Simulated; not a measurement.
Consider the redistribution: `[AlH2][O][SiH2][SiH3]` + `CO[SiH](N)O` → `CO[SiH](N)[SiH3]` + `O[SiH2][O][AlH2]`.

Gas-phase electronic energies from the program, PBE0-D4/def2-TZVP geometries. CBS: MP2 limit from def2 TZ/QZ plus the TZ coupled-cluster correction, frozen cores. Each species was taken in one conformer, which may not be the lowest.

| species | CCSD/CBS(def2) energy (Eh) |
| --- | --- |
| `[AlH2][O][SiH2][SiH3]` | -899.60999 |
| `CO[SiH](N)O` | -536.48531 |
| `CO[SiH](N)[SiH3]` | -751.52445 |
| `O[SiH2][O][AlH2]` | -684.56808 |

Q: Work out ΔE.

A: ΔE = (-751.52445) + (-684.56808) − (-899.60999) − (-536.48531) = 0.00277 Eh = +7.3 kJ/mol. CCSD(T)/CBS gives +5.7 kJ/mol.

Largest T1 diagnostic among the species: 0.013.

In def2-TZVPP, CCSD(T) changes the Hartree–Fock value by −6.9 kJ/mol (the triples alone add −1.5 kJ/mol) and MP2 changes it by −8.8 kJ/mol.

Wall times of runs on species here: PBE0-D4/def2-TZVP vibrational analysis (3 runs), 2.1 to 2.9 min each. They ran on 2 to 4 threads of Arm Neoverse V1. Shared hosts; development build.
